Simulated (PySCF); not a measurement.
Compound: C7H8FNO.
Atom-mapped SMILES: `[N:1]#[C:2][C@@H:3]1[CH2:4][CH2:5][CH2:6][C@@:7]2([F:8])[O:9][C@@H:10]12`

NICS = −σ at a ghost point: NICS(0) at the centroid of the ring atoms, NICS(1) 1 Å to either side along the normal of their mean plane, zz for the tensor component along that normal. Level: GIAO PBE0/pcSseg-1 (PySCF, non-relativistic, gas phase) on the GFN2-xTB geometry, one conformer.

Rings: 1. C3–C4–C5–C6–C7–C10; 2. C7–O9–C10.

```
set  NICS(0)  NICS(1), two faces  NICS(1)zz, two faces
  P    -44.0         -8.4 / -4.7         -23.0 / -16.3
  Q     -5.4         -5.1 / -2.3             1.4 / 2.2
```

Question: Which set (ppm) belongs to which ring?

Answer: P = 2, Q = 1.
- 1 (6-membered carbocycle; formal bonds all single): mean NICS(1)zz 1.8 ppm, near zero. C3, C4, C5, C6, C7, C10 have four or more neighbours, so the value isn't read as a sign of a π ring current.
- 2 (3-membered ring with O; formal bonds all single): mean NICS(1)zz -19.7 ppm, shielded. C7, C10 have four or more neighbours; no verdict on aromaticity is drawn.

Question: How do the rings differ in shape?

Answer: 
```
ring                          bond lengths (Å)  rms pucker (Å)  HOMA  nearest outside atom to a NICS(1) probe (Å)
   1  1.538, 1.527, 1.530, 1.509, 1.463, 1.521            0.22     –                                hydrogen 1.31
   2                       1.376, 1.412, 1.463            0.00     –                                hydrogen 1.40
```

Timing: the PBE0/pcSseg-1 NMR shielding run behind this (18 atoms in its input) took 34 s (wall time) on one thread (processor not recorded).
